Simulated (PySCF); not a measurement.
Species: trans-Zr(SMe2)2F4, C4H12F4S2Zr (singlet state).
Structure used (PBE0-D3(BJ)/def2-SVP), in Å, numbered top down from 1:
```
atom  x, y, z in Å
Zr1    0.399    0.082    0.185
S2    -0.190   -0.056    2.900
C3    -1.347   -1.440    2.891
C4    -1.313    1.348    3.048
H5    -2.110   -1.275    2.117
H6    -1.806   -1.554    3.882
H7    -0.761   -2.331    2.635
H8    -2.074    1.294    2.258
H9    -1.776    1.356    4.045
H10   -0.703    2.248    2.901
S11   -0.007    0.050   -2.621
C12    1.023   -1.385   -3.007
C13    1.103    1.379   -3.137
H14    1.983   -1.294   -2.482
H15    1.166   -1.455   -4.094
H16    0.487   -2.275   -2.651
H17    2.051    1.295   -2.588
H18    1.260    1.328   -4.223
H19    0.610    2.329   -2.887
F20    2.187    0.127   -0.609
F21   -1.538    0.107   -0.019
F22    0.607    1.908    0.810
F23    0.607   -1.797    0.626
```

The closed-shell ground state was solved at several levels (PySCF, density fitting, gas phase). Atoms past krypton carry effective core potentials; spin–orbit coupling is left out.

```
                          level  basis functions  HOMO (eV)  LUMO (eV)  gap (eV)  dipole (D)
PBE0/pcSseg-1 (def2-TZVP on Zr)              284      -7.60      -0.70      6.90        1.82
            CAM-B3LYP/def2-SVPD              356      -8.86       0.30      9.16        1.79
```

(1) What might KT2/pcSseg-1 (def2-TZVP on Zr) (284 basis functions) give for the same quantities?

(2) Over all these levels, which gives the widest orbital gap and which the narrowest?

(3) How far do the dipole and the HOMO energy spread over the levels?

Answers

(1) HOMO -6.42 eV, LUMO -1.74 eV, gap 4.68 eV, dipole 1.80 D.

(2) CAM-B3LYP/def2-SVPD (range-separated hybrid) has the widest, 9.16 eV, and KT2/pcSseg-1 (def2-TZVP on Zr) (GGA) the narrowest, 4.68 eV. Functional and basis both differ between the two, so the spread mixes both effects.

(3) The dipole runs from 1.79 to 1.82 D (mean 1.80 D) and the HOMO from -8.86 to -6.42 eV.

Wall-clock times with 23 atoms in the input: KT2/pcSseg-1 Zr:def2-TZVP NMR shielding, 55 s; PBE0/pcSseg-1 Zr:def2-TZVP NMR shielding, 58 s; TDDFT CAM-B3LYP/def2-SVPD, 2.2 min. They ran on 2 threads of Intel Xeon 6975P-C. Each time covers all that its run computed. The hosts were shared, so the times are rough.
